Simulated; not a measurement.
The aim was a calculation of F$_{3}$Sb (SMILES [F][Sb]([F])[F]), singlet, at a GFN2-xTB geometry (core potentials on Sb) with BLYP/def2-SVP.

Here is a job for the program.
Input:
```yaml
crystal:
  periodic: [false, false, false]
  atoms:
    - {symbol: Sb, position_ang: [0.00179571, -0.00268353, 0.40263206]}
    - {symbol: F, position_ang: [-1.26106459, -0.92708194, -0.76113086]}
    - {symbol: F, position_ang: [-0.18179938, 1.56028347, -0.74936608]}
    - {symbol: F, position_ang: [1.43268829, -0.61799484, -0.77108473]}
basis:
  gaussian:
    orbitals: def2-SVP
hamiltonian:
  xc: blyp
total_charge: 1
```

It wrote (shortened):

```
Functional definition: BLYP
760 factors; their error is unknown
mean field evaluation 1: about -14644.3868 eV, gradient 1.1e2 eV
mean field evaluation 2: about -14308.1789 eV, gradient 3.9e2 eV
mean field evaluation 4: about -14667.9468 eV, gradient 2.6e1 eV
mean field evaluation 8: about -14670.0407 eV, gradient 5.1e0 eV
mean field evaluation 16: about -14670.1231 eV, gradient 1.5e-1 eV
mean field evaluation 32: about -14670.0927 eV, gradient 5.5e-6 eV
mean field evaluation 64: about -14669.7048 eV, gradient 3.7e0 eV
mean field evaluation 96: about -14668.5536 eV, gradient 1.3e1 eV
mean field evaluation 128: about -14669.7020 eV, gradient 4.0e0 eV
mean field -14670.09266696 eV, -539.1159617648 hartree, gradient 4.7e-6 eV, S^2 0.750000; 11 other end points of the search recorded, 0 dependent functions left out
reference -14670.09288892 eV, -539.1159699216 hartree; 25, 24 occupied and 43, 44 virtual orbitals, 760 factors
Total energy: -14670.09288892 eV, -539.1159699216 hartree
```

Question: Diagnose this run.

Answer: The charge was typed as 1. The run ends without an error, but with the wrong result: -539.11597 Eh against -539.54738 Eh for the correct input (270.7 kcal/mol). Signs: <S^2> 0.75 in place of 0.00. Mend: total_charge 0.
```diff
   xc: blyp
-total_charge: 1
```
